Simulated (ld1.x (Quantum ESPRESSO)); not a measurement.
# Au (Z = 79): TM pseudisation with LDA (PZ), scalar-relativistic reference atom.

ld1.x (Quantum ESPRESSO) 7.5 was run on this input:

```
&input
   title='Au', zed=79., rel=1, dft='PZ', iswitch=3,
   config='[Xe] 4f14 5d10 6s0.75 6p0.25',
   nld=3, rlderiv=1.85, eminld=-10.0, emaxld=5.0, deld=0.04
 /
 &inputp
   pseudotype=2, tm=.true., lloc=0,
   nlcc=.false.,
   file_pseudopw='Au.UPF', file_wfcaegen='ae.wfc', file_wfcncgen='nc.wfc', file_beta='beta', file_chi='chi'
 /
3
5P  2  1   6.00   0.00  1.70  1.70  0.0
5D  3  2  10.00   0.00  1.30  1.30  0.0
5S  1  0   2.00   0.00  1.00  1.00  0.0
 &test
   configts(1)='5s2 5p6 5d10 6s0.75 6p0.25'
 /
```

Command:

```bash
ld1.x < Au.in > Au.out
```

Output (shortened: banner, matrices, multipoles, cross overlaps and the repeated all-electron block are left out):

```
Program LD1 v.7.5
     --------------------------- All-electron run ----------------------------

     Au
     scalar relativistic calculation

     atomic number is 79.00
     dft =PZ   lsd =0 sic =0 latt =0  beta=0.20 tr2=1.0E-14
     Exchange-correlation= PZ
                           (   1   1   0   0   0   0   0)
     mesh =1279 r(mesh) = 100.03820 a.u. xmin = -7.00 dx = 0.01250
     1 Ry =  13.60569312 eV, c = 137.03599908

     n l     nl                  e(Ry)          e(Ha)          e(eV)
     1 0     1S 1( 2.00)     -5933.1227     -2966.5613    -80724.2465
     2 0     2S 1( 2.00)     -1046.9593      -523.4797    -14244.6076
     2 1     2P 1( 6.00)      -905.3556      -452.6778    -12317.9903
     3 0     3S 1( 2.00)      -247.1176      -123.5588     -3362.2067
     3 1     3P 1( 6.00)      -206.0567      -103.0283     -2803.5440
     4 0     4S 1( 2.00)       -53.6223       -26.8112      -729.5687
     4 1     4P 1( 6.00)       -40.1558       -20.0779      -546.3476
     3 2     3D 1(10.00)      -162.1506       -81.0753     -2206.1716
     5 0     5S 1( 2.00)        -8.0383        -4.0192      -109.3673
     5 1     5P 1( 6.00)        -4.4580        -2.2290       -60.6543
     4 2     4D 1(10.00)       -23.9943       -11.9972      -326.4594
     4 3     4F 1(14.00)        -6.0397        -3.0198       -82.1741
     5 2     5D 1(10.00)        -0.5651        -0.2825        -7.6881
     6 0     6S 1( 0.75)        -0.4802        -0.2401        -6.5328
     6 1     6P 1( 0.25)        -0.0923        -0.0462        -1.2562

     final scf error:  8.8E-15 reached in  35 iterations

     Etot =  -38002.644528 Ry,  -19001.322264 Ha, -517052.319313 eV

     Ekin =   42520.764245 Ry,   21260.382123 Ha,  578524.469677 eV
     Encl =  -94587.040921 Ry,  -47293.520460 Ha,-1286922.252179 eV
     Eh   =   14767.204818 Ry,    7383.602409 Ha,  200918.057041 eV
     Exc  =    -703.572671 Ry,    -351.786336 Ha,   -9572.593853 eV

     normalization and overlap integrals

     s(1S/1S) =  1.000000  <r> =   0.0169  <r2> =    0.0004  r(max) =   0.0104
     s(2S/2S) =  1.000000  <r> =   0.0712  <r2> =    0.0060  r(max) =   0.0604
     s(2P/2P) =  1.000000  <r> =   0.0643  <r2> =    0.0050  r(max) =   0.0501
     s(3S/3S) =  1.000000  <r> =   0.1840  <r2> =    0.0387  r(max) =   0.1704
     s(3P/3P) =  1.000000  <r> =   0.1852  <r2> =    0.0398  r(max) =   0.1683
     s(4S/4S) =  1.000000  <r> =   0.4073  <r2> =    0.1872  r(max) =   0.3841
     s(4P/4P) =  1.000000  <r> =   0.4339  <r2> =    0.2140  r(max) =   0.4038
     s(3D/3D) =  1.000000  <r> =   0.1677  <r2> =    0.0329  r(max) =   0.1378
     s(5S/5S) =  1.000000  <r> =   0.9258  <r2> =    0.9622  r(max) =   0.8441
     s(5P/5P) =  1.000000  <r> =   1.0720  <r2> =    1.3018  r(max) =   0.9565
     s(4D/4D) =  1.000000  <r> =   0.4586  <r2> =    0.2431  r(max) =   0.4088
     s(4F/4F) =  1.000000  <r> =   0.4987  <r2> =    0.3016  r(max) =   0.3746
     s(5D/5D) =  1.000000  <r> =   1.6151  <r2> =    3.1599  r(max) =   1.2129
     s(6S/6S) =  1.000000  <r> =   2.8181  <r2> =    9.1492  r(max) =   2.2946
     s(6P/6P) =  1.000000  <r> =   4.7752  <r2> =   27.6119  r(max) =   3.4662

     ------------------------ End of All-electron run ------------------------

     --------------------- Generating NC pseudopotential ---------------------

      Generating local pot.: lloc=0, matching radius rcloc =   1.0000

      Wfc   5P  rcut= 1.700  Using Troullier-Martins method

      Wfc   5D  rcut= 1.291  Using Troullier-Martins method

     ------------------- End of pseudopotential generation -------------------

     Computing logarithmic derivative in   1.84379
     Computing logarithmic derivative in   1.84379
     Computing the partial wave expansion
       no projector for channel:   0
     R is outside the sphere for l=    1 j= 0.00
     R is outside the sphere for l=    2 j= 0.00

     ---------------------- Testing the pseudopotential ----------------------

     Au
     scalar relativistic calculation

     atomic number is 79.00   valence charge is 19.00
     dft =PZ   lsd =0 sic =0 latt =0  beta=0.20 tr2=1.0E-14
     mesh =1279 r(mesh) = 100.03820 xmin = -7.00 dx = 0.01250

     n l     nl             e AE (Ry)        e PS (Ry)    De AE-PS (Ry)
     1 0     5S   1( 2.00)       -8.03835       -8.03851        0.00017
     2 1     5P   1( 6.00)       -4.45801       -4.45801        0.00000
     3 2     5D   1(10.00)       -0.56507       -0.56505       -0.00002
     2 0     6S   1( 0.75)       -0.48015       -0.49053        0.01037  !
     3 1     6P   1( 0.25)       -0.09233       -0.09567        0.00334

     eps = 7.3E-15  iter = 14

     Etot =  -38002.644528 Ry,  -19001.322264 Ha, -517052.319313 eV
     Etotps =  -273.523511 Ry,    -136.761756 Ha,   -3721.476958 eV

     Ekin =      87.044055 Ry,      43.522028 Ha,    1184.294705 eV
     Encl =    -573.771974 Ry,    -286.885987 Ha,   -7806.565406 eV
     Ehrt =     232.468408 Ry,     116.234204 Ha,    3162.893817 eV
     Ecxc =     -24.965475 Ry,     -12.482737 Ha,    -339.672586 eV
     Epseu=       5.701475 Ry,       2.850737 Ha,      77.572513 eV

     ---------------------- End of pseudopotential test ----------------------
```

Generation and configuration tests took about 2.9 s on one core of a shared server CPU.
